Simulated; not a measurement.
The gradient vanishes at this geometry of trisilylamine.

```xyz
13

Si     1.5182     0.8762     0.0057
N      0.0001    -0.0001     0.0938
Si    -1.5176     0.8768     0.0048
Si    -0.0006    -1.7531     0.0069
H      1.9488     1.1358    -1.4063
H      2.5804     0.0662     0.6758
H      1.3553     2.1932     0.6930
H     -1.9553     1.1225    -1.4074
H     -2.5778     0.0760     0.6890
H     -1.3483     2.2005     0.6776
H      0.0042    -2.2567    -1.4048
H     -1.2310    -2.2674     0.6813
H      1.2237    -2.2700     0.6906
```
Charge 0, spin multiplicity 1.

Question: Minimum or saddle, according to PBE/def2-TZVP, restricted?

Answer: First-order saddle, 95i cm⁻¹. Modes (cm⁻¹): 95i, 37, 37, 164, 197, 197, 477, 626, 659, 659, 675, 675, 709, 892, 892, 901, 908, 908, 926, 935, 935, 960, 960, 975, 2140, 2140, 2149, 2162, 2162, 2168, 2172, 2178, 2178. The lowest imaginary mode moves mainly H9, H7, H10, H6, H13. Stepping along it and relaxing lowers the energy by 0.73 kcal/mol: the bonds are kept (that point against this one: another conformation, H–Si–N–Si torsions 0/60/61° against 34/35°), and the point group is then C3h (minimum).
